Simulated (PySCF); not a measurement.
Finite-field polarisability of Sr (strontium, neutral)

[Kr] 5s2, closed-shell 1S. Computed with PySCF 2.14 in aug-cc-pwCVTZ-X2C with one added diffuse shell each of s, p, d, f type (11s10p8d4f, 109 functions), with scalar relativity by spin-free X2C-1e. Frozen: [Ar] 3d10. Energy changes in a uniform field (μhartree):

```csv
axis,F (au),HF,MP2,CCSD,CCSD(T)
x,0.00093,-100.660,-75.318,-88.542,-86.812
x,0.00186,-403.145,-301.513,-354.434,-347.494
```

Question: Derive α along x at CCSD(T) from the two fields.

Answer: With ΔE = −αF²/2 − γF⁴/24, α = −(16 ΔE(F) − ΔE(2F))/(6F²) = 200.7 bohr³.

Question: And the mean polarisability at each level?

Answer: HF 232.7, MP2 174.1, CCSD 204.7, CCSD(T) 200.7 bohr³. Reference: 197.2 ± 0.2 bohr³ (recommended; Schwerdtfeger and Nagle, table of static dipole polarizabilities (2023 update)).

The same two fields give the second hyperpolarisability, to two digits from the fit; its basis error is larger: HF 1.4e+06, MP2 650000, CCSD 710000, CCSD(T) 660000 au.
